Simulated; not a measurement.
# Which is lower?

The two ends of one reaction step of CH₁₅NO₃Si₄, closed shell (PBE0-D4/def2-TZVP).

A:

Si1  (-0.190, -0.291, 0.520)
O2  (1.365, -0.575, 0.089)
Si3  (2.238, -1.883, -0.381)
O4  (-0.967, 0.467, -0.684)
Si5  (-1.345, 1.895, -1.392)
O6  (-0.898, -1.752, 0.698)
Si7  (-2.139, -2.612, 0.062)
C8  (-0.249, 0.654, 2.098)
H9  (2.064, 1.590, -0.294)
N10  (1.594, 2.487, -0.335)
H11  (2.514, -2.770, 0.778)
H12  (1.519, -2.655, -1.427)
H13  (3.522, -1.382, -0.932)
H14  (-0.381, 2.233, -2.468)
H15  (-2.680, 1.703, -2.020)
H16  (-1.444, 2.996, -0.404)
H17  (-3.415, -1.862, 0.193)
H18  (-2.236, -3.886, 0.815)
H19  (-1.893, -2.906, -1.373)
H20  (0.196, 1.642, 1.963)
H21  (-1.283, 0.788, 2.424)
H22  (0.291, 0.129, 2.888)
H23  (1.838, 2.920, -1.217)
H24  (1.979, 3.069, 0.399)
(Å)

B:

| atom | x (Å) | y (Å) | z (Å) |
| --- | --- | --- | --- |
| Si1 | -0.1888 | 0.7905 | 1.1205 |
| O2 | 1.3480 | -0.1076 | -1.7497 |
| Si3 | 1.8565 | -1.6329 | -2.0496 |
| O4 | -1.0349 | 1.3819 | -0.1262 |
| Si5 | -1.4028 | 1.4604 | -1.7248 |
| O6 | -0.3126 | -0.8251 | 1.2481 |
| Si7 | -1.0735 | -2.1949 | 0.7766 |
| C8 | -0.8120 | 1.5800 | 2.6711 |
| H9 | 1.5545 | 0.2936 | -0.8760 |
| N10 | 1.4945 | 1.0677 | 0.7797 |
| H11 | 1.7173 | -2.5055 | -0.8466 |
| H12 | 1.0220 | -2.1795 | -3.1479 |
| H13 | 3.2874 | -1.6769 | -2.4656 |
| H14 | -0.3540 | 2.2014 | -2.4637 |
| H15 | -1.6016 | 0.1068 | -2.2935 |
| H16 | -2.6810 | 2.2140 | -1.8227 |
| H17 | -2.4209 | -2.2562 | 1.4028 |
| H18 | -0.2683 | -3.3537 | 1.2314 |
| H19 | -1.2250 | -2.2302 | -0.6995 |
| H20 | -0.6972 | 2.6659 | 2.6315 |
| H21 | -1.8731 | 1.3602 | 2.8124 |
| H22 | -0.2701 | 1.2104 | 3.5448 |
| H23 | 1.7836 | 2.0288 | 0.6571 |
| H24 | 2.1523 | 0.6009 | 1.3895 |

Computed with an electronic-structure code (basis: def2-TZVPP); correlated methods freeze the cores. B3LYP uses VWN-RPA correlation.

Which structure is lower at CCSD(T), and by how much? (To be estimated.)

Computed: A, by 0.601 eV (electronic energy, against the other). By their contacts, A is a complex of CH₁₂O₃Si₄ ([CH3][Si]([O][SiH3])([O][SiH3])[O][SiH3]) + NH₃ and B is a complex of CH₁₁NO₂Si₃ ([CH3][Si]([NH2])([O][SiH3])[O][SiH3]) + SiH₄O ([OH][SiH3]).

All methods give the same order:

```
      method  E(B) − E(A) (eV)
       SPW92             0.350
      PBE-D4             0.454
     BLYP-D4             0.517
   r2SCAN-D4             0.547
      B97M-V             0.619
     PBE0-D4             0.502
    B3LYP-D4             0.550
  r2SCAN0-D4             0.566
    BHLYP-D4             0.617
CAM-B3LYP-D4             0.557
     wB97X-V             0.568
     wB97M-V             0.574
      B2PLYP             0.593
    PBE-QIDH             0.566
  RPA on PBE             0.618
          HF             0.776
         MP2             0.583
        CCSD             0.629
     CCSD(T)             0.601
```

The T1 diagnostic stays at or below 0.012.

Labels in which every atom is bracketed show which atoms are joined, not bond orders.

For scale, one of the runs: CCSD(T)/def2-TZVPP, 533 basis functions, launched by `dft run in.yaml --threads 4 --pin off --events-out ev --progress --plain --max-ram 66560MiB --backend cuda --devices 0, --max-vram 37GiB`. The run took 2.2 min on 4 CPU threads of an AMD EPYC 7R13 and a share of one NVIDIA H100 (shared host), with 2.7 GiB of host memory at its peak.
